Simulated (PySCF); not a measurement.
One entry of a table of gas-phase calculations, keyed by method. Lists by class give the value and the number of equivalent atoms.

```json
{
 "formula": "C4H4BrP3",
 "smiles": "Cc1pcpc(Br)p1",
 "inchi": "InChI=1S/C4H4BrP3/c1-3-6-2-7-4(5)8-3/h2H,1H3",
 "charge": 0,
 "multiplicity": 1,
 "geometry_level": "PBE0-D3(BJ)/def2-SVP",
 "atoms_angstrom": [
  ["C", 2.208, 0.304, 0.363],
  ["C", 0.73, 0.055, 0.149],
  ["P", 0.237, -1.605, 0.341],
  ["C", -1.455, -1.66, -0.004],
  ["P", -2.67, -0.517, -0.45],
  ["C", -1.819, 1.001, -0.51],
  ["Br", -2.946, 2.467, -0.963],
  ["P", -0.171, 1.492, -0.242],
  ["H", 2.4, 1.311, 0.764],
  ["H", 2.757, 0.224, -0.591],
  ["H", 2.646, -0.433, 1.053],
  ["H", -1.865, -2.676, 0.088]
 ],
 "electronic_structure_code": "PySCF",
 "results": {
  "PBE0-D3(BJ)/def2-SVP geometry optimisation, gas phase": {
   "rotational_constants_GHz": [1.653, 0.533, 0.404]
  },
  "PBE0/def2-SVPD ground state, ΔSCF and vertical TDDFT (core frozen in the response)": {
   "dipole_D": 1.84,
   "homo_eV": -7.19,
   "lumo_eV": -2.74,
   "S1_eV": 3.44,
   "strongest_line_of_10_singlets_eV": 4.58,
   "T1_tda_eV": 2.44,
   "polarisability_au": 149.0,
   "vertical_ip_eV": 8.78,
   "vertical_ea_eV": 1.22,
   "r2_bohr2_about_centre_of_nuclear_charge": 2409.3,
   "singlets_eV_and_f": [
    [3.44, 0.006],
    [3.61, 0.005],
    [3.63, 0.008],
    [3.79, 0.0],
    [3.87, 0.016],
    [3.91, 0.084],
    [4.42, 0.145],
    [4.58, 0.229],
    [4.59, 0.042],
    [4.73, 0.001]
   ],
   "triplets_tda_eV": [2.44, 2.88, 3.0, 3.02]
  },
  "HF/pcSseg-1 ground state and GIAO shieldings, non-relativistic": {
   "shift_vs_computed_TMS_C_by_class_ppm": [
    [221.4, 1],
    [217.2, 1],
    [196.2, 1],
    [25.9, 1]
   ],
   "shift_vs_computed_TMS_H_by_class_ppm": [
    [10.39, 1],
    [3.28, 3]
   ],
   "shielding_other_nuclei_by_class_ppm": [
    ["P", 24.1, 1],
    ["P", 43.5, 1],
    ["P", 52.4, 1],
    ["Br", 2129.9, 1]
   ]
  }
 }
}
```

The 10 singlets span 3.44 to 4.73 eV, and their oscillator strengths add up to 0.53. S1 lies 1.01 eV below the HOMO–LUMO gap; its leading configuration is HOMO→LUMO+1, weight 0.46, beside HOMO→LUMO, weight 0.27. The rotational constants make it an asymmetric top with κ = (2B − A − C)/(A − C) = -0.79, nearer the prolate limit (−1). The ΔSCF ionisation energy exceeds −ε(HOMO) by 1.59 eV with PBE0.

 Relativistic effects, spin–orbit coupling among them, are left out although an element past zinc is present. Atoms bound to Br lack the heavy atom's spin–orbit term in their shielding, so their NMR values are less reliable.

Wall time of the runs with 12 atoms in the input: HF/pcSseg-1 NMR shielding, 18 s; PBE0-D3(BJ)/def2-SVP geometry optimisation, 85 s; TDDFT PBE0/def2-SVPD, 5.5 min. They ran on one thread of Arm Neoverse V2. Each time covers all that its run computed. The hosts were shared, so the times are rough.
